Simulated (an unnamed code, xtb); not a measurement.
# Isomers of C4H3F5 in order of energy

8 gas-phase structures of C4H3F5, from a drawn sample of its isomers (lower ones may exist). Each was relaxed with GFN2-xTB; where two conformers were screened, the lower at r2SCAN-D4/def2-SVP is listed:

A. `FC(F)/C=C\C(F)(F)F`, a singlet
B. `F/C=C(\CF)C(F)(F)F`, a singlet
C. `FC(F)=CCC(F)(F)F`, a singlet
D. `FC/C(F)=C/C(F)(F)F`, a singlet
E. `F/C=C(/CF)C(F)(F)F`, a singlet
F. `FC(F)/C=C/C(F)(F)F`, a singlet
G. `FC(F)(F)[C@@H]1CC1(F)F`, a singlet
H. `F/C=C(/F)CC(F)(F)F`, a singlet

Question: Which do you expect lowest at r2SCAN-D4/def2-SVP, and how would the others follow?

Answer: Calculated order at r2SCAN-D4/def2-SVP: C (0.0), F (3.7), A (6.6), G (8.4), H (9.4), D (10.8), B (11.9), E (13.3) kcal/mol. Less than 1 kcal/mol parts G and H, so the order within that pair means little.

Energies above the lowest of each column, in kcal/mol; the last columns are at PBE-D3(BJ)/def2-SVP geometries and were run for some of them only (a dash: not run or not comparable):

```csv
structure,GFN2-xTB,HF/STO-3G,r2SCAN-D4/def2-SVP,PBE-D3(BJ)/def2-SVP,CCSD(T)/def2-SVP + ΔMP2/def2-TZVPP
C,0.0,0.0,0.0,0.0,0.0
F,6.7,11.4,3.7,4.5,0.1
A,8.4,13.3,6.6,7.1,2.7
G,3.6,4.9,8.4,8.6,11.3
H,4.8,8.3,9.4,8.8,7.9
D,7.5,12.7,10.8,10.9,–
B,8.8,13.7,11.9,–,–
E,8.2,14.5,13.3,–,–
```

Every level run on C puts it lowest or level with the lowest. CCSD(T)/def2-SVP + ΔMP2/def2-TZVPP orders those it was run on as C (0.0), F (0.1), A (2.7), H (7.9), G (11.3) kcal/mol. Less than 1 kcal/mol parts C and F, so the order within that pair means little. Some further structures that were screened fall inside this span and aren't listed. Flexible structures stand in one conformer each, not always the lowest. Frequencies (GFN2-xTB) were run for A, C, F, G, H alone. The ΔMP2 step shifts differences by up to 3.2 kcal/mol, which makes them less sure. ΔMP2 is the change of the MP2 energy from the smaller to the larger basis.

Over these structures GFN2-xTB departs from r2SCAN-D4/def2-SVP by 2.7 kcal/mol on average once a common shift is removed. The r2SCAN-D4/def2-SVP energy: about 1.9 s on a shared host (unnamed code).

Hardware used for the timed runs behind this: 4 threads of Arm Neoverse V1. The machines were shared with other jobs. The unnamed code was a development build.
